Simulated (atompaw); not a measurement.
## Varying the PAW (atompaw) potential for lutetium

Base potential:

atompaw 4.2.0.5 input, output lines left out:

```
Lu 71
GGA-PBE scalarrelativistic loggrid 2001 logderivrange -7 5 301
6 6 5 4 0 0
6 0 1
6 1 0
5 2 1
0 0 0
c
c
c
c
v
v
c
c
c
v
v
c
c
v
c
3
2.80 2.35 2.55 1.85
n
n
y
-0.2
n
y
0.25
n
custom polynom vanderbiltortho sinc
bessel
2.15
2.05
1.45
2.05
2.80
2.80
2.80
```

All-electron outer shells of the reference configuration (PBE, scalar-relativistic, ld1.x):

| shell | level (eV) | outermost node (bohr) | outermost maximum (bohr) |
| --- | --- | --- | --- |
| 5s | -67.77 | 0.57 | 1.04 |
| 5p | -38.38 | 0.61 | 1.19 |
| 4f | -16.33 | – | 0.47 |
| 6s | -10.21 | 1.41 | 2.93 |
| 5d | -7.87 | 0.68 | 1.80 |
| 6p | -6.02 | 1.71 | 3.81 |

Cutoffs, loose and tight: the cutoffs (Ry, on a coarse ladder) from which the occupation-weighted sum of valence levels, in a spherical-Bessel basis at the reference potential, stays within 10 and 1 mRy of its value at 400 Ry. They see the waves, projectors and local potential, not the compensation charge or the core. A dash means not determined.

A true bound ghost makes a file unfit for plane-wave use even where its test errors are small: the radial tests pick states by their node count and pass the ghost by.

```tsv
change	outcome	cutoff, loose	cutoff, tight	bound ghosts
base	generated	30 Ry	45 Ry	none
local potential bessel scheme, radius 1.28 bohr	generated	25 Ry	45 Ry	none
local potential bessel scheme, radius 1.58 bohr	generated	25 Ry	45 Ry	none
local potential bessel scheme, radius 1.90 bohr	generated	25 Ry	45 Ry	none
local potential bessel scheme, radius 2.32 bohr	generated	30 Ry	45 Ry	none
local potential bessel scheme, radius 2.50 bohr	generated	30 Ry	45 Ry	none
local potential bessel scheme, radius 2.64 bohr	generated	30 Ry	45 Ry	none
```

Problem. What comes out with this change to the base: local potential bessel scheme, radius 2.10 bohr?

Solution. outcome: failed: atompaw: The overlap operator has at least one negative eigenvalue!. Cause: the overlap operator built from these waves and projectors is not positive definite.

Problem. What comes out with this change to the base: local potential bessel scheme, radius 1.40 bohr?

Solution. outcome: generated; cutoff, loose: 25 Ry; cutoff, tight: 45 Ry; bound ghosts: s.

Reading the sweep of the r_vloc (base included, trends over the rows without a ghost): The loose cutoff stays near 30 Ry. Bound ghosts are found at 1.4 bohr. The generation fails at 2.1 bohr.

Run times: 9 timed runs behind this (1 unconverged or failed) lasted 9.7 to 10 s of wall time each (median 10 s), on one thread (processor not recorded).
